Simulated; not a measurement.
Results of a calculation; reference values are marked as such.
Task: Successive ionisation energies (eV) of one element, from differences of total energies of ions in their ground configurations, starting at charge 88: 15015.3, 15228.6, 15693.9, 15888.0, 31775, 32260, 32746, 33232, 40725, 41366, 42253, 42733, 167112, 169017. Code: a radial shooting solver on a logarithmic mesh with Libxc functionals. Model: Dirac Kohn-Sham, exchange-only PBE, spin-unpolarised, spherical densities, finite nucleus; open shells fill j = l - 1/2 first; Fermi nuclear charge, rms radius 5.9 fm (estimated from 0.836 A^(1/3) + 0.57 fm). Which element is it?

Result: Nobelium (Z = 102). The first species listed is No88+ in [Ne] 3s2 3p2, the last No101+ in 1s1.

Run times: 14 timed runs behind this took 0.01 to 0.05 s of wall time each (median 0.04 s), on one thread (processor not recorded).
